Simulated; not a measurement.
Reactions of CH3BF2 (`FBCF`).

Calculated with an electronic-structure code (gas phase, PBE0-D4/def2-TZVP geometries, no zero-point term in ΔE). CBS: MP2 limit from def2 TZ/QZ plus the TZ coupled-cluster correction, frozen cores. This one scheme is used for every species. For Ge outer-core shells are correlated without core-valence functions, which leaves a few kJ/mol of doubt a bond. Scalar relativity is left out up to krypton. Each species was taken in one conformer, which may not be the lowest.

| reaction | CCSD(T)/CBS(def2) (kJ/mol) |
| --- | --- |
| `FBCF` + `[NH2][GeH3]` → `NBCF` + `[F][GeH3]` | -64 |
| `FBCF` + `N[SiH3]` → `FCN[SiH3]` + `BF` | ? |
| `FBCF` + `N=CO` → `O/C=N/BF` + `CF` | -91 |
| `FBCF` + `Cl[SiH](Cl)Cl` → `FB[Si](Cl)(Cl)Cl` + `CF` | 24 |
| `FBCF` + `C#CCO` → `C#CCOCF` + `BF` | 32 |

(1) Fill in the missing values. (Best estimate.)

Largest T1 diagnostic: 0.015, for `O/C=N/BF`.

## Answers

(1) The calculation gave: `FBCF` + `N[SiH3]` → `FCN[SiH3]` + `BF`: +31.3 kJ/mol.

Wall-clock times of runs on species here: PBE0-D4/def2-TZVP vibrational analysis (13 runs), 2.1 s to 2.6 min each. They ran on 2 to 4 threads of Arm Neoverse V1 or Arm Neoverse V2 (where recorded). Some shared hosts; development build.
